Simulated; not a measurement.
Values are calculated unless marked as measured or tabulated.
Correlation energies from several functionals, in hartree. Species: Ra [Rn] 7s2; Br2+ [Ar] 3d10 4s2 4p3; He [He]; No2+ [Rn] 5f14; P4+ [Ne] 3s1. Level of theory: non-relativistic Kohn-Sham, exchange-only B88, spin-polarised, spherical densities, point nucleus (a radial shooting solver on a logarithmic mesh with Libxc functionals). Every spin shell is full or empty, so the densities are truly spherical. Functionals are evaluated on that one density, not self-consistently.

functional,Ra,Br2+,He,No2+,P4+
PW92,-9.1803,-3.0365,-0.11165,-10.911,-0.93624
PZ,-9.1915,-3.0306,-0.11147,-10.924,-0.93338
Wigner,-4.7320,-1.6898,-0.095502,-5.4569,-0.55031
AM05,-8.6598,-2.8070,-0.097083,-10.339,-0.84534
OP (B88),-4.6588,-1.5425,-0.051022,-5.5374,-0.45194
revTPSS,-5.4709,-1.6345,-0.045296,-6.6220,-0.41738
SCAN,-5.4660,-1.6140,-0.037673,-6.6426,-0.40532
B95,-6.7556,-1.9421,-0.041553,-8.2373,-0.49658
Tao-Mo,-5.3055,-1.5363,-0.028485,-6.4645,-0.36909

Run times: 5 timed runs behind this took 0.14 to 0.69 s of wall time each (median 0.38 s), on one thread (processor not recorded).
